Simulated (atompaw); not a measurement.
## Pseudopotential generation for Sb (Z = 51): PAW (atompaw), LDA (PW92), scalar-relativistic.

atompaw 4.2.0.5 was run on this input:

```
Sb 51
LDA-PW scalarrelativistic loggrid 1500 logderivrange -7 5 301
5 5 4 0 0 0
5 1 0
0 0 0
c
c
c
c
v
c
c
c
v
c
v
2
1.85 1.50 1.40 1.35
y
-2.2
n
y
-1.65
n
y
-2.2
n
custom rrkj vanderbiltortho gaussian
3 0 troulliermartins
1.65
1.85
1.85
1.85
1.50
1.85
PWSCFOUT
UPFDX 0.0125d0 UPFXMIN -7.d0 UPFZMESH 51.d0
END
```

Command:

```bash
atompaw < Sb.input > Sb.log
```

Resulting log (summary file):

```
[... start of the log left out ...]
   Valence                  :     -460.82717001112513

 PAW parameters:
       lmax =            2
         rc =    1.8570511588401548
        irc =         1068
   rc_shape =    1.5066909725558342
    rc_vloc =    1.4052615655432210
    rc_core =    1.3571366042975688
   Vloc: Norm-conserving Troullier-Martins with l= 3;e=   0.0000E+00
   Projector type: RRKJ pseudization + Vanderbilt ortho.
   Gaussian compensation charge shape with gausstol =   1.0000E-04

 Number of basis functions     6
 No.   n  nodes  l      Energy         Cp coeff         Occ
  1    5    4    0   -0.2895501E+01  0.5540521E+01  0.2000000E+01
  2  999    5    0   -0.2200000E+01  0.8522488E+00  0.0000000E+00
  3    5    3    1   -0.2150245E+01  0.8446116E+03  0.0000000E+00
  4  999    4    1   -0.1650000E+01  0.3587902E+03  0.0000000E+00
  5    4    1    2   -0.4626806E+01 -0.1135431E+01  0.1000000E+02
  6  999    2    2   -0.2200000E+01 -0.7166889E-01  0.0000000E+00

 Eigenvalues of overlap operator (in the basis of projectors):
    1       -1.19267530E+01
    2       -6.51050580E-02
    3        1.28904234E+00
    4        1.86334225E+01
    5        3.84585168E+02
    6        3.85126936E+04

The overlap operator has at least one negative eigenvalue!
It might be not positive definite...
Program is stopping.
This probably means that your projectors are too similar
or that your PAW basis is incomplete.
Advice: try to change your input parameters (f.i. : reference energies).
```

The run stopped because the overlap operator built from these waves and projectors is not positive definite.

The run took about 1.8 s on one core of a shared server CPU.
